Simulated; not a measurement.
Values are calculated unless marked as measured or tabulated.
All-electron atom: the ruthenium ion Ru3+ in [Ar] 3d10 4s2 4p4 4d7 (not the ground configuration).

Level of theory: scalar-relativistic Kohn-Sham, PBEsol, spin-unpolarised, spherical densities, point nucleus (a radial shooting solver on a logarithmic mesh with Libxc functionals).

Energy parts (eV):
total: -123081.431
kinetic: 127272.595
electron-nucleus: -295398.019
Hartree: 48572.665
exchange-correlation: -3528.672

Orbitals (lengths in bohr, moments of r in powers of bohr; r(max) is where P^2 peaks; r(90%) holds 90 % of the orbital's charge):
orbital  occ.  eigenvalue (eV)   r(max)   <1/r>      <r^4>  r(90%)
1s          2        -21967.99  0.02173   45.86  5.916e-06  0.0600
2s          2        -3193.922   0.1230   10.36   0.001077   0.225
2p          6        -2865.594  0.09824   10.05  0.0007712   0.207
3s          2        -595.8541   0.3618   3.594    0.05313   0.594
3p          6        -487.9128   0.3549   3.423    0.05773   0.608
3d         10        -314.0157   0.3009   3.196    0.05922   0.611
4s          2        -114.2769   0.9079   1.368      1.933    1.45
4p          4         -83.6341   0.9714   1.231      2.920    1.61
4d          7         -39.4918    1.149  0.9438      9.232    2.16
5s          0         -29.2990    2.253  0.5245      68.92    3.56
5p          0         -22.3297    2.608  0.4482      126.9    4.15

The highest occupied level is 4d at -39.492 eV. The density falls to 0.001 e/bohr^3 at r = 3.25 bohr. Summed over all electrons, <r^2> = 27.32 bohr^2, which gives a Langevin (diamagnetic) susceptibility term of -21.6 x 10^-6 cm^3/mol.

The run behind this needed 0.16 s of wall time on one thread of Arm Neoverse N1. The host was shared with other jobs.
